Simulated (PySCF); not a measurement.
B3LYP has the VWN-RPA correlation part, as in Gaussian. Delta-SCF ions had no search for a lower state. Excitations are Tamm–Dancoff values on a coarser integration grid. The basis has no diffuse functions, so Rydberg states are missing or too high.

Cartesian coordinates (Å):
```xyz
28

C     -1.6523     2.2107    -0.7423
N     -0.4546     1.7299    -0.0872
C      0.3367     2.7959     0.4892
Al     0.0002    -0.0002    -0.0001
N     -1.2711    -1.2616    -0.0129
C     -2.6104    -1.0531     0.4949
C     -1.0689    -2.5976    -0.5315
N      1.7259    -0.4686     0.1001
C      2.1912    -1.6776     0.7455
C      2.8036     0.3217    -0.4557
H     -2.2224     1.3773    -1.1818
H     -1.4194     2.9214    -1.5631
H     -2.3297     2.7450    -0.0431
H     -0.2353     3.3757     1.2438
H      0.6830     3.5242    -0.2744
H      1.2307     2.3951     0.9921
H     -2.8578    -1.7596     1.3149
H     -2.7258    -0.0333     0.8943
H     -3.3848    -1.1932    -0.2887
H     -1.7700    -2.8314    -1.3601
H     -1.2223    -3.3783     0.2433
H     -0.0466    -2.7176    -0.9229
H      1.3493    -2.2465     1.1700
H      2.7273    -2.3507     0.0435
H      2.8955    -1.4598     1.5758
H      3.5267     0.6527     0.3194
H      2.4146     1.2249    -0.9513
H      3.3866    -0.2453    -1.2116
```
Charge 0, multiplicity 1.

### Question
Give the S1–T1 gap (TDA), vertical ionisation energy (Delta-SCF), dipole moment, LUMO and total energy at the level B3LYP-D3(BJ)/def2-TZVP // B3LYP-D3(BJ)/def2-SVP (PySCF).

### Answer

```json
{
  "S1–T1 gap (TDA)": "0.18 eV",
  "vertical ionisation energy (Delta-SCF)": "7.40 eV",
  "dipole_moment": "0.00 D",
  "LUMO": "0.05 eV",
  "total_energy": "-646.4609 Ha"
}
```
